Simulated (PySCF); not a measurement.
Al(Me)(OH)(PH2) (CH₆AlOP), SMILES [OH][Al]([PH2])[CH3].

Geometry optimised at B3LYP-D3(BJ)/def2-SVP. The structure was generated by enumeration; whether it is a known compound was not checked. The values are those of a single conformer.

Two levels are set side by side: TDA-PBE/def2-SVPD (PySCF) and TDA-CAM-B3LYP/def2-SVPD (PySCF). Vertical, same geometry. The lowest singlet is HOMO→LUMO+1 78 %, HOMO→LUMO 21 % with PBE and HOMO→LUMO+1 68 %, HOMO→LUMO 25 % with the other functional; states are paired by order. Differences are taken from unrounded values.

```csv
quantity,TDA-CAM-B3LYP
lowest singlet excitation (eV),5.61
lowest triplet excitation (TDA) (eV),4.92
first bright state (f over 0.05) (eV),5.74
its oscillator strength,0.12
```

What does TDA-PBE give, and how far is it from TDA-CAM-B3LYP? (The exact figures need the calculation; the answer reports its results.)


```json
[
 {"quantity": "lowest singlet excitation (eV)", "TDA-PBE": "4.95", "TDA-PBE minus TDA-CAM-B3LYP": "-0.66"},
 {"quantity": "lowest triplet excitation (TDA) (eV)", "TDA-PBE": "4.39", "TDA-PBE minus TDA-CAM-B3LYP": "-0.53"},
 {"quantity": "first bright state (f over 0.05) (eV)", "TDA-PBE": "5.15", "TDA-PBE minus TDA-CAM-B3LYP": "-0.59"},
 {"quantity": "its oscillator strength", "TDA-PBE": "0.10", "TDA-PBE minus TDA-CAM-B3LYP": "-0.03"}
]
```

Functionals without exact exchange tend to place singlet excitations lower, as here. Differences between two approximate levels are no errors against the true value.

Rough cost on one machine, each run with all the roots and properties that it gave: TDA-CAM-B3LYP against TDA-PBE about 4 times.
